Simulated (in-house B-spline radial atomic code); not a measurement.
## CAM-B3LYP excitations of Rf²⁺

Method: CAM-B3LYP. Computed with an all-electron radial atomic-structure program (B-spline basis): linear response of the closed shell [Rn] 5f14 7s2 with the functional's adiabatic kernel; scalar-relativistic (spin-free one-electron X2C), finite nucleus, no spin-orbit coupling, no double excitations, S, P, D and F terms only; shells from n = 5 respond. Only terms of natural parity with L up to 3 were computed.

Spin-orbit coupling is strong here, so these LS terms don't match observed levels.

Command:
```bash
python run_td.py task.json out
```
Settings (radii: box in bohr, nucleus in fm):
```
Z                        104
electrons                102
configuration            [Rn] 5f14 7s2
hamiltonian              x2c
method                   camb3lyp
box_radius               29.48
rms_radius               5.95324
intervals                72
```

Time taken, with all properties: 4 s on 1 thread of Intel(R) Xeon(R) Platinum 8559C (Emerald Rapids), on a shared host.

The lowest states, in the order of their Tamm-Dancoff energies; the method's threshold (minus the highest occupied level) is 22.288 eV. Labels give the largest channel, * marks a mixed state, and oscillator strengths are full-response dipole values. Semilocal kernels can invert the small singlet-triplet splittings of Rydberg terms. Energies in eV:

| state | full response | Tamm-Dancoff | oscillator strength |
| --- | --- | --- | --- |
| 7s → 6d 3D | 1.268 | 1.394 | - |
| 7s → 6d 1D | 2.456 | 2.577 | - |
| 7s → 7p 3P | 6.640 | 6.690 | - |
| 7s → 7p 1P | 8.268 | 8.437 | 2.23 |
| 7s → 8s 3S | 12.413 | 12.415 | - |
| 7s → 8s 1S | 12.759 | 12.780 | - |
| 7s → 7d 1D | 13.743 | 13.744 | - |
| 7s → 7d 3D | ? | ? | - |
| 7s → 8p 3P | ? | ? | - |
| 7s → 8p 1P | 14.980 | 15.000 | 0.0279 |

Question: Where does 7s → 7d 3D lie?

Answer: At 13.795 eV in full response, 13.797 eV in Tamm-Dancoff.

Question: Where does 7s → 8p 3P lie?

Answer: At 14.859 eV in full response, 14.864 eV in Tamm-Dancoff.

Question: How large is the singlet-triplet splitting of 7s → 6d (D terms) in Tamm-Dancoff?

Answer: 1.18 eV, from the unrounded values.

Question: What polarisabilities and dispersion coefficient does the method give?

Answer: Dipole 29.02 bohr³, quadrupole 402.3 bohr⁵, C6 252.5 hartree·bohr⁶ for two such species.
